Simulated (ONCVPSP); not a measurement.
# Building the ONCV potential for Np (PBE, scalar-relativistic).

Input for ONCVPSP 4.0.1:

```
# ATOM AND REFERENCE CONFIGURATION
# atsym  z   nc   nv     iexc    psfile
  Np 93.00   13    6        4      upf
#
#   n    l    f
    1    0    2.00
    2    0    2.00
    2    1    6.00
    3    0    2.00
    3    1    6.00
    3    2   10.00
    4    0    2.00
    4    1    6.00
    4    2   10.00
    4    3   14.00
    5    0    2.00
    5    1    6.00
    5    2   10.00
    5    3    4.00
    6    0    2.00
    6    1    6.00
    6    2    1.00
    7    0    1.50
    7    1    0.50
#
# PSEUDOPOTENTIAL AND OPTIMIZATION
# lmax
    3
#
#   l,   rc,      ep,       ncon, nbas, qcut
    0    2.10    0.00    4    7    4.80
    1    3.30    0.00    5    8    4.20
    2    3.50    0.00    4    8    3.60
    3    1.90    0.00    4    9   10.50
#
# LOCAL POTENTIAL
# lloc, lpopt,  rc(5),   dvloc0
    3    5    1.90    0.00
#
# VANDERBILT-KLEINMAN-BYLANDER PROJECTORs
# l, nproj, debl
    0    2    1.90
    1    2    2.70
    2    2    0.30
    3    0    2.30
#
# MODEL CORE CHARGE
# icmod, fcfact, rcfact
    0    0.00    0.00
#
# LOG DERIVATIVE ANALYSIS
# epsh1, epsh2, depsh
   -3.00    5.00    0.02
#
# OUTPUT GRID
# rlmax, drl
    6.00    0.01
#
# TEST CONFIGURATIONS
# ncnf
    4
# nvcnf
#   n    l    f
    6
    5    3    4.00
    6    0    2.00
    6    1    6.00
    6    2    1.00
    7    0    2.00
    7    1    0.00
#
    6
    5    3    4.00
    6    0    2.00
    6    1    6.00
    6    2    1.00
    7    0    1.00
    7    1    0.00
#
    6
    5    3    4.00
    6    0    2.00
    6    1    6.00
    6    2    1.00
    7    0    0.00
    7    1    0.00
#
    6
    5    3    3.00
    6    0    2.00
    6    1    6.00
    6    2    2.00
    7    0    1.00
    7    1    0.00
#
```

Command:

```bash
oncvpsp.x < Np.dat > Np.out
```

Resulting log (shortened: citation, most of the input echo, consistency checks and plot data are left out):

```
ONCVPSP  (Optimized Norm-Conservinng Vanderbilt PSeudopotential)
scalar-relativistic version 4.0.1

#   n    l    f        energy (Ha)
    1    0    2.00    -4.3816582E+03
    2    0    2.00    -8.2269937E+02
    2    1    6.00    -6.8032312E+02
    3    0    2.00    -2.0851226E+02
    3    1    6.00    -1.6912117E+02
    3    2   10.00    -1.3566292E+02
    4    0    2.00    -5.3539753E+01
    4    1    6.00    -4.0686675E+01
    4    2   10.00    -2.7992805E+01
    4    3   14.00    -1.4609713E+01
    5    0    2.00    -1.2007291E+01
    5    1    6.00    -8.0149575E+00
    5    2   10.00    -3.8731069E+00
    5    3    4.00    -1.8391125E-01
    6    0    2.00    -1.8633669E+00
    6    1    6.00    -9.0900860E-01
    6    2    1.00    -1.0423210E-01
    7    0    1.50    -1.7516924E-01
    7    1    0.50    -5.4592446E-02

Reference configufation results
  iterations    31
  all-electron total energy (Ha)   -2.87672654D+04

Begin loop to  construct optimized pseudo wave functions
and semi-local pseudopoentials for all angular momenta

Calculating optimized projector #   1

 for l=   0

    Fraction of norm inside rc  0.918954
    Optimizing pswf for qcut=   4.81 a_B^-1,  ecut=  11.56 Ha
    Residual kinetic energy error=  2.68D-04 Ha

    Energy error per electron        Cutoff
         Ha          eV             Ha
         0.01000     0.27211        7.97
         0.00100     0.02721       10.40
         0.00010     0.00272       19.58
         0.00001     0.00027       30.20

Calculating optimized projector #   2

 for l=   0

    Fraction of norm inside rc  0.056298
    Optimizing pswf for qcut=   4.81 a_B^-1,  ecut=  11.56 Ha
    Residual kinetic energy error=  1.74D-04 Ha

    Energy error per electron        Cutoff
         Ha          eV             Ha
         0.01000     0.27211        6.51
         0.00100     0.02721        9.66
         0.00010     0.00272       12.44
         0.00001     0.00027       30.39

Calculating optimized projector #   1

 for l=   1

    Fraction of norm inside rc  0.981299
    Optimizing pswf for qcut=   4.20 a_B^-1,  ecut=   8.82 Ha
    Residual kinetic energy error=  3.63D-07 Ha

    Energy error per electron        Cutoff
         Ha          eV             Ha
         0.01000     0.27211        3.92
         0.00100     0.02721        5.17
         0.00010     0.00272        6.24
         0.00001     0.00027        7.03

Calculating optimized projector #   2

 for l=   1

    Fraction of norm inside rc  0.075869
    Optimizing pswf for qcut=   4.20 a_B^-1,  ecut=   8.82 Ha
    Residual kinetic energy error=  1.56D-06 Ha

    Energy error per electron        Cutoff
         Ha          eV             Ha
         0.01000     0.27211        2.55
         0.00100     0.02721        3.93
         0.00010     0.00272        5.03
         0.00001     0.00027        5.96

   Wellstate for l =  2  n =  7
     eigenvalue =   0.1958
     asymptotic potential =   0.6958
     half-point radius =  8.4776

Calculating optimized projector #   1

 for l=   2

    Fraction of norm inside rc  0.671505
    Optimizing pswf for qcut=   3.60 a_B^-1,  ecut=   6.47 Ha
    Residual kinetic energy error=  1.02D-05 Ha

    Energy error per electron        Cutoff
         Ha          eV             Ha
         0.01000     0.27211        3.40
         0.00100     0.02721        4.64
         0.00010     0.00272        5.53
         0.00001     0.00027        7.22

Calculating optimized projector #   2

 for l=   2

    Fraction of norm inside rc  0.186248
    Optimizing pswf for qcut=   3.60 a_B^-1,  ecut=   6.47 Ha
    Residual kinetic energy error=  1.02D-05 Ha

    Energy error per electron        Cutoff
         Ha          eV             Ha
         0.01000     0.27211        3.29
         0.00100     0.02721        4.61
         0.00010     0.00272        5.55
         0.00001     0.00027        6.99

Calculating optimized projector #   1

 for l=   3

    Fraction of norm inside rc  0.814919
    Optimizing pswf for qcut=  10.49 a_B^-1,  ecut=  55.03 Ha
    Residual kinetic energy error=  2.72D-08 Ha

    Energy error per electron        Cutoff
         Ha          eV             Ha
         0.01000     0.27211       31.69
         0.00100     0.02721       37.80
         0.00010     0.00272       42.79
         0.00001     0.00027       46.81

Construct Vanderbilt / Kleinmman-Bylander projectors

B matrix Hermiticity error, ll=   0
   1   2    1.7446E-04

  Orthonormal projector coefficients  1.6837E+01  3.8822E+00

B matrix Hermiticity error, ll=   1
   1   2    4.3036E-05

  Orthonormal projector coefficients  8.6896E+00  5.7484E-01

B matrix Hermiticity error, ll=   2
   1   2    1.4467E-05

  Orthonormal projector coefficients  7.1887E+00  5.5776E-01

Pseudoatom total energy  -60.896309

Diagnostic tests using Vanderbilt-Kleinman-Bylander pseudopotentials
  1 or more projectors used as specified by nproj input data

   l    rcore       rmatch      e in        delta e   norm test  slope test

   0   2.1083346   2.1723483  -1.8633669   0.0000117   1.0001010   1.0001044
   0   2.1083346   2.1723483  -0.1751692   0.0000029   1.0000443   1.0000347

   1   3.3020839   3.4023423  -0.9090086  -0.0000003   1.0000624   1.0000576
   1   3.3020839   3.4023423  -0.0545924   0.0000004   1.0000085   1.0000046

   2   3.5056448   3.6120837  -0.1042321  -0.0000000   1.0000313   1.0000338
   2   3.5056448   3.6120837   0.1957679   0.0000003   1.0000975   1.0000975

   3   1.9044688   1.9622926  -0.1839113   0.0000002   1.0000006   1.0000009

 Testing for bound ghosts
   n   l    E NL Schr. Eq   E Basis Diag.   E Cutoff

       0                       -2.473432     42.79  WARNING - GHOST(-)
   1   0       -1.863355       -1.863340     42.79
   2   0       -0.175166       -0.141743     42.79

   2   1       -0.909009       -0.908718     28.04
       1                       -0.344216     28.04  WARNING - GHOST(-)
   3   1       -0.054592       -0.043224     28.04

   3   2       -0.104232       -0.103828     28.03

 Testing for highly-localized positive-energy ghosts
       l    <radius>/rc     E Basis Diag.   E Cutoff

       2        0.484603        3.559642     28.03  WARNING - GHOST(+)

Test configuration 0

   n   l     f        eae           eps        diff
   1   0  2.0000-4381.65816365
   2   0  2.0000 -822.69936561
   2   1  6.0000 -680.32312056
   3   0  2.0000 -208.51225833
   3   1  6.0000 -169.12117473
   3   2 10.0000 -135.66292483
   4   0  2.0000  -53.53975288
   4   1  6.0000  -40.68667548
   4   2 10.0000  -27.99280519
   4   3 14.0000  -14.60971348
   5   0  2.0000  -12.00729147
   5   1  6.0000   -8.01495750
   5   2 10.0000   -3.87310693
   5   3  4.0000   -0.18391125   -0.18391106    1.86D-07
   6   0  2.0000   -1.86336685   -1.86335518    1.17D-05
   6   1  6.0000   -0.90900860   -0.90900886   -2.62D-07
   6   2  1.0000   -0.10423210   -0.10423215   -4.77D-08
   7   0  1.5000   -0.17516924   -0.17516635    2.89D-06
   7   1  0.5000   -0.05459245   -0.05459203    4.13D-07

    Total energies and differences
      AE_ref= -2.87672654D+04  AE_tst= -2.87672654D+04  dif=  0.00D+00
      PS_ref= -6.08963086D+01  PS_tst= -6.08963086D+01  dif=  1.36D-12
      PSP excitation error= -1.36D-12

Test configuration 1

   n   l     f        eae           eps        diff
   1   0  2.0000-4381.63090390
   2   0  2.0000 -822.67236553
   2   1  6.0000 -680.29612581
   3   0  2.0000 -208.48534622
   3   1  6.0000 -169.09426325
   3   2 10.0000 -135.63601711
   4   0  2.0000  -53.51278466
   4   1  6.0000  -40.65970604
   4   2 10.0000  -27.96584049
   4   3 14.0000  -14.58276134
   5   0  2.0000  -11.98030873
   5   1  6.0000   -7.98796134
   5   2 10.0000   -3.84608723
   5   3  4.0000   -0.15698419   -0.15691699    6.72D-05
   6   0  2.0000   -1.83585275   -1.83580749    4.53D-05
   6   1  6.0000   -0.88170864   -0.88179892   -9.03D-05
   6   2  1.0000   -0.08316940   -0.08319130   -2.19D-05
   7   0  2.0000   -0.15818048   -0.15817433    6.15D-06

    Total energies and differences
      AE_ref= -2.87672654D+04  AE_tst= -2.87673246D+04  dif= -5.92D-02
      PS_ref= -6.08963086D+01  PS_tst= -6.09555119D+01  dif= -5.92D-02
      PSP excitation error=  3.10D-05

Test configuration 2

   n   l     f        eae           eps        diff
   1   0  2.0000-4381.85835401
   2   0  2.0000 -822.89883156
   2   1  6.0000 -680.52260873
   3   0  2.0000 -208.71143963
   3   1  6.0000 -169.32035813
   3   2 10.0000 -135.86209176
   4   0  2.0000  -53.73897273
   4   1  6.0000  -40.88589507
   4   2 10.0000  -28.19201030
   4   3 14.0000  -14.80889190
   5   0  2.0000  -12.20643579
   5   1  6.0000   -8.21412861
   5   2 10.0000   -4.07228934
   5   3  4.0000   -0.38282023   -0.38310823   -2.88D-04
   6   0  2.0000   -2.06291739   -2.06315765   -2.40D-04
   6   1  6.0000   -1.10859206   -1.10862178   -2.97D-05
   6   2  1.0000   -0.29015956   -0.29011105    4.85D-05
   7   0  1.0000   -0.34711395   -0.34711477   -8.20D-07

    Total energies and differences
      AE_ref= -2.87672654D+04  AE_tst= -2.87670741D+04  dif=  1.91D-01
      PS_ref= -6.08963086D+01  PS_tst= -6.07048473D+01  dif=  1.91D-01
      PSP excitation error= -1.13D-04

Test configuration 3

   n   l     f        eae           eps        diff
   1   0  2.0000-4382.12256016
   2   0  2.0000 -823.16167157
   2   1  6.0000 -680.78547106
   3   0  2.0000 -208.97361063
   3   1  6.0000 -169.58252759
   3   2 10.0000 -136.12425384
   4   0  2.0000  -54.00122133
   4   1  6.0000  -41.14813707
   4   2 10.0000  -28.45422147
   4   3 14.0000  -15.07103630
   5   0  2.0000  -12.46844415
   5   1  6.0000   -8.47615706
   5   2 10.0000   -4.33432583
   5   3  4.0000   -0.64332015   -0.64404324   -7.23D-04
   6   0  2.0000   -2.32545404   -2.32602210   -5.68D-04
   6   1  6.0000   -1.36909392   -1.36901053    8.34D-05
   6   2  1.0000   -0.52595342   -0.52569648    2.57D-04

    Total energies and differences
      AE_ref= -2.87672654D+04  AE_tst= -2.87666238D+04  dif=  6.42D-01
      PS_ref= -6.08963086D+01  PS_tst= -6.02542850D+01  dif=  6.42D-01
      PSP excitation error= -3.40D-04

Test configuration 4

   n   l     f        eae           eps        diff
   1   0  2.0000-4382.02641620
   2   0  2.0000 -823.07577133
   2   1  6.0000 -680.69883009
   3   0  2.0000 -208.90127657
   3   1  6.0000 -169.51015927
   3   2 10.0000 -136.05118136
   4   0  2.0000  -53.92647821
   4   1  6.0000  -41.07288958
   4   2 10.0000  -28.37892490
   4   3 14.0000  -14.99719315
   5   0  2.0000  -12.38985320
   5   1  6.0000   -8.39299424
   5   2 10.0000   -4.24102097
   5   3  3.0000   -0.50647415   -0.49857907    7.90D-03
   6   0  2.0000   -2.17408377   -2.17518803   -1.10D-03
   6   1  6.0000   -1.19257373   -1.19714248   -4.57D-03
   6   2  2.0000   -0.32840880   -0.32772744    6.81D-04
   7   0  1.0000   -0.36778102   -0.36828428   -5.03D-04

    Total energies and differences
      AE_ref= -2.87672654D+04  AE_tst= -2.87669376D+04  dif=  3.28D-01
      PS_ref= -6.08963086D+01  PS_tst= -6.05729583D+01  dif=  3.23D-01
      PSP excitation error=  4.50D-03
```

Note: ghosts flagged at negative energy: s at -67.3 eV, p at -9.4 eV; GHOST(+) flagged for d at 96.9 eV. A true bound ghost makes a file unfit for plane-wave use.

The run took about 8.2 s on one core of a shared server CPU.
